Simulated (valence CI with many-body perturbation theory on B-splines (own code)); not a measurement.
Results of a calculation; reference values are marked as such.
# Sensitivity of CI+MBPT for Cd XVIII

Method: valence CI with perturbative core correlation (CI+MBPT): three valence electrons over a frozen Dirac-Fock core [Ar] 3d10, a basis of 6 s, 6 p, 5 d, 3 f, 1 g functions for each j, with the one-electron correlation potential Σ1 (screened to all orders), the two-electron term Σ2, the three-electron term Σ3, Breit, model QED; selected single and double excitations, second order for the rest, scaled by the run's own slope (own B-spline code, finite nucleus).

No measured levels were compared; by estimate levels hold to about 250 cm⁻¹ or 0.2 % of their energy and the worst to 1 %, as in measured heavy ions of charge 2 to 7; those with d or f electrons hold less well.

The reference run has the lowest level 4s2.4p 2P°_1/2 and an ionisation energy of 450.525 eV. Its largest variational space holds 3087 state functions.

Names give the largest LS component (configuration and term), which can be under half, so a name can repeat, a term be missing and a line seem to break the LS rules; names also repeat where a configuration has a term twice. Letters in brackets count levels of one name in rising energy.

Changed runs:
A. scale of Σ1 1 → 0; logarithmic knot step 0.27 → 0.4
B. correlating orbitals by l 3 3 3 2 1 → 4 4 0 0 0
C. Breit term on → off; QED terms on → off
D. scale of Σ1 1 → 0 (bad on purpose)

Excitation energies of the reference run in cm⁻¹, and shifts in cm⁻¹:

```csv
Level,Reference,A,B,C,D
4s2.4p 2P°_3/2,68835,-681,-14,+901,-681
4s.4p2 4P_1/2,294898,-406,-368,+675,-405
4s.4p2 4P_3/2,334394,-900,-510,+1342,-898
4s.4p2 4P_5/2,358123,-1019,-349,+1553,-1017
4s.4p2 2D_3/2,406230,-1034,+180,+1482,-1032
4s.4p2 2D_5/2,432944,-1474,-16,+2118,-1471
4s.4p2 2P_1/2,441063,-922,+572,+1211,-920
4s.4p2 2S_1/2,509481,-1608,+723,+2103,-1606
4s.4p2 2P_3/2,517440,-1591,+501,+2115,-1589
4s2.4d 2D_3/2,637871,-1100,+958,+1866,-1098
4s2.4d 2D_5/2,649571,-1264,+945,+2239,-1263
4p3 4S°_3/2 [a],733148,-1275,-34,+1907,-1271
Ionisation energy (eV),450.525,-1.347,-0.059,+0.310,-1.347
```

Run times: 5 timed runs behind this took 19 to 23 s of wall time each (median 22 s), on one thread of Arm Neoverse V2. The hosts were shared with other jobs, which can slow a run.
